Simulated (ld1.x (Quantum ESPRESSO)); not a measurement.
Fm: TM pseudisation with PBE, scalar-relativistic reference atom.

ld1.x (Quantum ESPRESSO) 7.5 was run on this input:

```
&input
   title='Fm', zed=100., rel=1, dft='PBE', iswitch=3,
   config='[Rn] 5f12 6d0 7s1.75 7p0',
   nld=4, rlderiv=4.20, eminld=-7.0, emaxld=5.0, deld=0.02
 /
 &inputp
   pseudotype=2, tm=.true., lloc=-1, rcloc=3.65,
   nlcc=.false.,
   file_pseudopw='Fm.UPF', file_wfcaegen='ae.wfc', file_wfcncgen='nc.wfc', file_beta='beta', file_chi='chi'
 /
4
6S  1  0   2.00   0.00  1.20  1.20  0.0
6P  2  1   6.00   0.00  2.35  2.35  0.0
6D  3  2   0.00   0.00  3.85  3.85  0.0
5F  4  3  12.00   0.00  0.85  0.85  0.0
 &test
   configts(1)='5f12 6s2 6p6 6d0 7s1.75 7p0'
 /
```

Command:

```bash
ld1.x < Fm.in > Fm.out
```

The program printed (shortened: banner, matrices, multipoles, cross overlaps and the repeated all-electron block are left out):

```
Program LD1 v.7.5
     --------------------------- All-electron run ----------------------------

     Fm
     scalar relativistic calculation

     atomic number is100.00
     dft =PBE   lsd =0 sic =0 latt =0  beta=0.20 tr2=1.0E-14
     Exchange-correlation= PBE
                           (   1   4   3   4   0   0   0)
     mesh =1297 r(mesh) =  98.97129 a.u. xmin = -7.00 dx = 0.01250
     1 Ry =  13.60569312 eV, c = 137.03599908

     n l     nl                  e(Ry)          e(Ha)          e(eV)
     1 0     1S 1( 2.00)    -10509.9700     -5254.9850   -142995.4262
     2 0     2S 1( 2.00)     -2030.7908     -1015.3954    -27630.3169
     2 1     2P 1( 6.00)     -1627.6434      -813.8217    -22145.2166
     3 0     3S 1( 2.00)      -525.9689      -262.9845     -7156.1715
     3 1     3P 1( 6.00)      -416.3291      -208.1646     -5664.4462
     4 0     4S 1( 2.00)      -140.2806       -70.1403     -1908.6147
     4 1     4P 1( 6.00)      -104.6540       -52.3270     -1423.8907
     3 2     3D 1(10.00)      -334.2365      -167.1182     -4547.5192
     5 0     5S 1( 2.00)       -32.2531       -16.1266      -438.8262
     5 1     5P 1( 6.00)       -20.8500       -10.4250      -283.6793
     4 2     4D 1(10.00)       -73.3750       -36.6875      -998.3171
     6 0     6S 1( 2.00)        -4.5323        -2.2662       -61.6651
     5 2     5D 1(10.00)       -10.1483        -5.0741      -138.0740
     4 3     4F 1(14.00)       -41.7412       -20.8706      -567.9175
     6 1     6P 1( 6.00)        -1.9474        -0.9737       -26.4953
     5 3     5F 1(12.00)        -0.4820        -0.2410        -6.5583
     6 2     6D 1( 0.00)        -0.1314        -0.0657        -1.7877
     7 0     7S 1( 1.75)        -0.3932        -0.1966        -5.3496
     7 1     7P 1( 0.00)        -0.1333        -0.0666        -1.8136

     final scf error:  4.6E-15 reached in  32 iterations

     Etot =  -69467.211603 Ry,  -34733.605801 Ha, -945149.563175 eV

     Ekin =   85380.193100 Ry,   42690.096550 Ha, 1161656.706105 eV
     Encl = -179268.965775 Ry,  -89634.482887 Ha,-2439078.534808 eV
     Eh   =   25523.381617 Ry,   12761.690809 Ha,  347263.297743 eV
     Exc  =   -1101.820545 Ry,    -550.910273 Ha,  -14991.032214 eV

     normalization and overlap integrals

     s(1S/1S) =  1.000000  <r> =   0.0120  <r2> =    0.0002  r(max) =   0.0069
     s(2S/2S) =  1.000000  <r> =   0.0502  <r2> =    0.0030  r(max) =   0.0421
     s(2P/2P) =  1.000000  <r> =   0.0481  <r2> =    0.0028  r(max) =   0.0372
     s(3S/3S) =  1.000000  <r> =   0.1299  <r2> =    0.0194  r(max) =   0.1203
     s(3P/3P) =  1.000000  <r> =   0.1364  <r2> =    0.0216  r(max) =   0.1249
     s(4S/4S) =  1.000000  <r> =   0.2790  <r2> =    0.0878  r(max) =   0.2678
     s(4P/4P) =  1.000000  <r> =   0.3047  <r2> =    0.1054  r(max) =   0.2886
     s(3D/3D) =  1.000000  <r> =   0.1247  <r2> =    0.0181  r(max) =   0.1023
     s(5S/5S) =  1.000000  <r> =   0.5660  <r2> =    0.3581  r(max) =   0.5392
     s(5P/5P) =  1.000000  <r> =   0.6433  <r2> =    0.4644  r(max) =   0.6110
     s(4D/4D) =  1.000000  <r> =   0.3149  <r2> =    0.1139  r(max) =   0.2922
     s(6S/6S) =  1.000000  <r> =   1.2506  <r2> =    1.7502  r(max) =   1.1415
     s(5D/5D) =  1.000000  <r> =   0.7433  <r2> =    0.6275  r(max) =   0.6753
     s(4F/4F) =  1.000000  <r> =   0.3047  <r2> =    0.1078  r(max) =   0.2484
     s(6P/6P) =  1.000000  <r> =   1.6096  <r2> =    2.9333  r(max) =   1.3942
     s(5F/5F) =  1.000000  <r> =   1.1225  <r2> =    1.5859  r(max) =   0.8248
     s(6D/6D) =  1.000000  <r> =   3.7138  <r2> =   17.4295  r(max) =   2.3569
     s(7S/7S) =  1.000000  <r> =   3.7455  <r2> =   15.9501  r(max) =   3.1419
     s(7P/7P) =  1.000000  <r> =   5.8422  <r2> =   39.1195  r(max) =   4.8058

     ------------------------ End of All-electron run ------------------------

     --------------------- Generating NC pseudopotential ---------------------

      Generating local potential from pseudized AE potential:
      Matching radius rcloc =   3.6500

      Local pseudo, rcloc= 3.650 Estimated cut-off energy=     1.77 Ry

      Wfc   6S  rcut= 1.185  Using Troullier-Martins method

      Wfc   6P  rcut= 2.328  Using Troullier-Martins method

      Wfc   6D  rcut= 3.838  Using Troullier-Martins method

      Wfc   5F  rcut= 0.856  Using Troullier-Martins method

     ------------------- End of pseudopotential generation -------------------

     Computing logarithmic derivative in   4.21479

       Warning: n=1, l=0 expected 0 nodes, found 1
       Setting wfc to zero for this iteration
       (This warning will only be printed once per wavefunction)

       Warning: n=2, l=1 expected 0 nodes, found 1
       Setting wfc to zero for this iteration
       (This warning will only be printed once per wavefunction)

       Warning: n=4, l=3 expected 0 nodes, found 1
       Setting wfc to zero for this iteration
       (This warning will only be printed once per wavefunction)

     Computing logarithmic derivative in   4.21479
     Computing the partial wave expansion
     R is outside the sphere for l=    0 j= 0.00
     R is outside the sphere for l=    1 j= 0.00
     R is outside the sphere for l=    2 j= 0.00
     R is outside the sphere for l=    3 j= 0.00

     ---------------------- Testing the pseudopotential ----------------------

     Fm
     scalar relativistic calculation

     atomic number is100.00   valence charge is 22.00
     dft =PBE   lsd =0 sic =0 latt =0  beta=0.20 tr2=1.0E-14
     mesh =1297 r(mesh) =  98.97129 xmin = -7.00 dx = 0.01250

     n l     nl             e AE (Ry)        e PS (Ry)    De AE-PS (Ry)
     4 3     5F   1(12.00)       -0.48203       -0.48140       -0.00063
     1 0     6S   1( 2.00)       -4.53230       -4.53238        0.00008
     2 1     6P   1( 6.00)       -1.94737       -1.94737        0.00000
     3 2     6D   1( 0.00)       -0.13140       -0.13140       -0.00000
     2 0     7S   1( 1.75)       -0.39319       -0.30645       -0.08674  !
     3 1     7P   1( 0.00)       -0.13330       -0.12313       -0.01017  !

     eps = 4.4E-15  iter = 19

     Etot =  -69467.211603 Ry,  -34733.605801 Ha, -945149.563175 eV
     Etotps =  -320.556820 Ry,    -160.278410 Ha,   -4361.397721 eV

     Ekin =     244.186488 Ry,     122.093244 Ha,    3322.326415 eV
     Encl =    -605.770360 Ry,    -302.885180 Ha,   -8241.925616 eV
     Ehrt =     302.657520 Ry,     151.328760 Ha,    4117.865337 eV
     Ecxc =     -30.129679 Ry,     -15.064839 Ha,    -409.935164 eV
     Epseu=    -231.500789 Ry,    -115.750394 Ha,   -3149.728692 eV

     ---------------------- End of pseudopotential test ----------------------
```

Generation and configuration tests took about 3.1 s on one core of a shared server CPU.

Transferability test of the new file with ld1.x, input:

```
&input
   title='Fm', zed=100., rel=1, dft='PBE', iswitch=2,
   config='[Rn] 5f12 6d0 7s1.75 7p0'
 /
 &test
   file_pseudo='Fm.UPF', nconf=8,
   configts(1)='5f12 6s2 6p6 6d0 7s1.75 7p0',
   configts(2)='5f12 6s2 6p6 6d0 7s2 7p0',
   configts(3)='5f12 6s2 6p6 6d0 7s1 7p0',
   configts(4)='5f12 6s2 6p6 6d0 7s0 7p0',
   configts(5)='5f13 6s2 6p6 6d0 7s0 7p0',
   configts(6)='5f11 6s2 6p6 6d0 7s2 7p0',
   configts(7)='5f12 6s2 6p5 6d0 7s2 7p0',
   configts(8)='5f12 6s2 6p6 6d0 7s1.5 7p0'
 /
```

```bash
ld1.x < Fm.test.in > Fm.test.out
```

Pseudopotential blocks of its output, shortened (energy terms left out; the distinct warnings before each block abridged to one line each):

```
     Warning: n=1, l=0 expected 0 nodes, found 1
     Warning: n=2, l=1 expected 0 nodes, found 1
     Warning: n=4, l=3 expected 0 nodes, found 1
     ---------------------- Testing the pseudopotential ----------------------

     n l     nl             e AE (Ry)        e PS (Ry)    De AE-PS (Ry)
     4 3     5F   1(12.00)       -0.48203       -0.48140       -0.00063
     1 0     6S   1( 2.00)       -4.53230       -4.53238        0.00008
     2 1     6P   1( 6.00)       -1.94737       -1.94737        0.00000
     3 2     6D   1( 0.00)       -0.13140       -0.13140       -0.00000
     2 0     7S   1( 1.75)       -0.39319       -0.30645       -0.08674  !
     3 1     7P   1( 0.00)       -0.13330       -0.12313       -0.01017  !

     eps = 5.7E-15  iter = 19

     Etot =  -69467.211603 Ry,  -34733.605801 Ha, -945149.563175 eV
     Etotps =  -320.556820 Ry,    -160.278410 Ha,   -4361.397718 eV

     ---------------------- End of pseudopotential test ----------------------

          BEWARE! Errors in PS-KS equations
     Warning: n=2, l=0 expected 1 nodes, found 4
     Warning: n=3, l=1 expected 1 nodes, found 5
     Warning: n=3, l=2 expected 0 nodes, found 5
     ---------------------- Testing the pseudopotential ----------------------

     n l     nl             e AE (Ry)        e PS (Ry)    De AE-PS (Ry)
     4 3     5F   1(12.00)       -0.36523       -0.29099       -0.07424  !
     1 0     6S   1( 2.00)       -4.41485       -4.74440        0.32955  !
     2 1     6P   1( 6.00)       -1.83000       -2.12352        0.29352  !
     3 2     6D   1( 0.00)       -0.03638       -0.03638        0.00000
     2 0     7S   1( 2.00)       -0.29739       -0.34092        0.04353  !
     3 1     7P   1( 0.00)       -0.06100       -0.06100        0.00000

     eps = 6.6E-16  iter = 32

     Etot =  -69467.297761 Ry,  -34733.648881 Ha, -945150.735424 eV
     Etotps =   -26.403638 Ry,     -13.201819 Ha,    -359.239790 eV
     dEtot_ae =      -0.086159 Ry
     dEtot_ps =     294.153182 Ry,   Delta E=    -294.239341 Ry

     ---------------------- End of pseudopotential test ----------------------

          ---------------------- Testing the pseudopotential ----------------------

     n l     nl             e AE (Ry)        e PS (Ry)    De AE-PS (Ry)
     4 3     5F   1(12.00)       -0.86707       -0.82015       -0.04691  !
     1 0     6S   1( 2.00)       -4.91995       -4.87286       -0.04709  !
     2 1     6P   1( 6.00)       -2.33375       -2.28769       -0.04606  !
     3 2     6D   1( 0.00)       -0.45709       -0.42604       -0.03105  !
     2 0     7S   1( 1.00)       -0.70329       -0.57214       -0.13115  !
     3 1     7P   1( 0.00)       -0.37777       -0.34304       -0.03473  !

     eps = 9.6E-15  iter = 20

     Etot =  -69466.802754 Ry,  -34733.401377 Ha, -945144.000502 eV
     Etotps =  -320.229009 Ry,    -160.114504 Ha,   -4356.937621 eV
     dEtot_ae =       0.408849 Ry
     dEtot_ps =       0.327811 Ry,   Delta E=       0.081038 Ry

     ---------------------- End of pseudopotential test ----------------------

          ---------------------- Testing the pseudopotential ----------------------

     n l     nl             e AE (Ry)        e PS (Ry)    De AE-PS (Ry)
     4 3     5F   1(12.00)       -1.44694       -1.33706       -0.10988  !
     1 0     6S   1( 2.00)       -5.50447       -5.39339       -0.11108  !
     2 1     6P   1( 6.00)       -2.91314       -2.80584       -0.10730  !
     3 2     6D   1( 0.00)       -0.95710       -0.87825       -0.07885  !
     2 0     7S   1( 0.00)       -1.15878       -0.95915       -0.19962  !
     3 1     7P   1( 0.00)       -0.73671       -0.65641       -0.08030  !

     eps = 7.7E-16  iter = 17

     Etot =  -69465.874330 Ry,  -34732.937165 Ha, -945131.368659 eV
     Etotps =  -319.463399 Ry,    -159.731700 Ha,   -4346.520974 eV
     dEtot_ae =       1.337272 Ry
     dEtot_ps =       1.093420 Ry,   Delta E=       0.243852 Ry

     ---------------------- End of pseudopotential test ----------------------

          ---------------------- Testing the pseudopotential ----------------------

     n l     nl             e AE (Ry)        e PS (Ry)    De AE-PS (Ry)
     4 3     5F   1(13.00)       -0.48951       -0.37467       -0.11484  !
     1 0     6S   1( 2.00)       -4.56059       -4.45565       -0.10494  !
     2 1     6P   1( 6.00)       -2.03906       -1.93972       -0.09934  !
     3 2     6D   1( 0.00)       -0.32063       -0.26997       -0.05066  !
     2 0     7S   1( 0.00)       -0.59564       -0.46428       -0.13136  !
     3 1     7P   1( 0.00)       -0.31046       -0.26722       -0.04324  !

     eps = 8.5E-15  iter = 25

     Etot =  -69466.828982 Ry,  -34733.414491 Ha, -945144.357358 eV
     Etotps =  -320.298039 Ry,    -160.149020 Ha,   -4357.876829 eV
     dEtot_ae =       0.382621 Ry
     dEtot_ps =       0.258781 Ry,   Delta E=       0.123840 Ry

     ---------------------- End of pseudopotential test ----------------------

          ---------------------- Testing the pseudopotential ----------------------

     n l     nl             e AE (Ry)        e PS (Ry)    De AE-PS (Ry)
     4 3     5F   1(11.00)       -1.30272       -1.35064        0.04792  !
     1 0     6S   1( 2.00)       -5.31969       -5.35258        0.03289  !
     2 1     6P   1( 6.00)       -2.65472       -2.68105        0.02633  !
     3 2     6D   1( 0.00)       -0.61479       -0.61068       -0.00412
     2 0     7S   1( 2.00)       -0.81279       -0.67954       -0.13325  !
     3 1     7P   1( 0.00)       -0.43511       -0.40771       -0.02740  !

     eps = 1.2E-15  iter = 18

     Etot =  -69466.475393 Ry,  -34733.237697 Ha, -945139.546537 eV
     Etotps =  -319.774521 Ry,    -159.887261 Ha,   -4350.754005 eV
     dEtot_ae =       0.736209 Ry
     dEtot_ps =       0.782298 Ry,   Delta E=      -0.046089 Ry

     ---------------------- End of pseudopotential test ----------------------

          ---------------------- Testing the pseudopotential ----------------------

     n l     nl             e AE (Ry)        e PS (Ry)    De AE-PS (Ry)
     4 3     5F   1(12.00)       -1.17893       -1.20381        0.02488  !
     1 0     6S   1( 2.00)       -5.23517       -5.25816        0.02299  !
     2 1     6P   1( 5.00)       -2.60712       -2.62247        0.01535  !
     3 2     6D   1( 0.00)       -0.60716       -0.60513       -0.00202
     2 0     7S   1( 2.00)       -0.81063       -0.67856       -0.13207  !
     3 1     7P   1( 0.00)       -0.43426       -0.40697       -0.02729  !

     eps = 5.0E-15  iter = 24

     Etot =  -69465.092950 Ry,  -34732.546475 Ha, -945120.737443 eV
     Etotps =  -318.399497 Ry,    -159.199748 Ha,   -4332.045844 eV
     dEtot_ae =       2.118652 Ry
     dEtot_ps =       2.157323 Ry,   Delta E=      -0.038671 Ry

     ---------------------- End of pseudopotential test ----------------------

          ---------------------- Testing the pseudopotential ----------------------

     n l     nl             e AE (Ry)        e PS (Ry)    De AE-PS (Ry)
     4 3     5F   1(12.00)       -0.60494       -0.58897       -0.01596  !
     1 0     6S   1( 2.00)       -4.65598       -4.64043       -0.01554  !
     2 1     6P   1( 6.00)       -2.07082       -2.05546       -0.01535  !
     3 2     6D   1( 0.00)       -0.23406       -0.22443       -0.00963  !
     2 0     7S   1( 1.50)       -0.49297       -0.39203       -0.10095  !
     3 1     7P   1( 0.00)       -0.21067       -0.19324       -0.01743  !

     eps = 1.4E-15  iter = 19

     Etot =  -69467.100998 Ry,  -34733.550499 Ha, -945148.058317 eV
     Etotps =  -320.469582 Ry,    -160.234791 Ha,   -4360.210782 eV
     dEtot_ae =       0.110605 Ry
     dEtot_ps =       0.087238 Ry,   Delta E=       0.023367 Ry

     ---------------------- End of pseudopotential test ----------------------
```
